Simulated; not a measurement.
The numbers below are computed, except where a source is named.
Species: Fm2+. Configuration: [Rn] 5f12 (the NIST ground configuration). Level of theory: scalar-relativistic Kohn-Sham, PW91, spin-polarised, spherical densities, point nucleus; open shells are filled with parallel spins first (spin-orbit coupling, left out, can overturn this in heavy ions) (a radial shooting solver on a logarithmic mesh with Libxc functionals).

Radial electron density D(r) = 4 pi r^2 rho(r):

| r (bohr) | D(r) (e/bohr) | spin D(r) |
|---|---|---|
| 0.002513 | 91.10 | -0.0000415 |
| 0.003379 | 114.1 | -0.0000488 |
| 0.004543 | 134.6 | -0.0000527 |
| 0.00606 | 147.1 | -0.0000518 |
| 0.008147 | 147.7 | -0.0000494 |
| 0.01095 | 137.5 | -0.0000610 |
| 0.01461 | 128.8 | -0.000118 |
| 0.01964 | 139.4 | -0.000272 |
| 0.02641 | 173.7 | -0.000547 |
| 0.03522 | 200.9 | -0.000758 |
| 0.04736 | 187.1 | 0.000631 |
| 0.06316 | 160.4 | 0.0115 |
| 0.08492 | 179.2 | 0.0613 |
| 0.1142 | 194.5 | 0.207 |
| 0.1523 | 145.2 | 0.451 |
| 0.2047 | 131.7 | 0.600 |
| 0.2752 | 144.4 | 0.327 |
| 0.3671 | 87.93 | -0.00865 |
| 0.4936 | 52.63 | 0.556 |
| 0.6636 | 49.37 | 1.81 |
| 0.8851 | 32.61 | 2.18 |
| 1.19 | 18.84 | 1.47 |
| 1.587 | 10.12 | 0.620 |
| 2.134 | 3.515 | 0.156 |
| 2.869 | 0.6712 | 0.0222 |
| 3.826 | 0.07303 | 0.00181 |
| 5.144 | 0.003460 | 0.0000223 |

D(r) has 5 maxima, at r = 0.00711, 0.0373, 0.106, 0.256, 0.561 bohr, and minima at 0.0151, 0.0663, 0.185, 0.535 bohr, inside which lie 1.82, 10.75, 30.30, 64.08 electrons.

Run time: the calculation behind this took 0.28 s of wall time on one thread (processor not recorded).
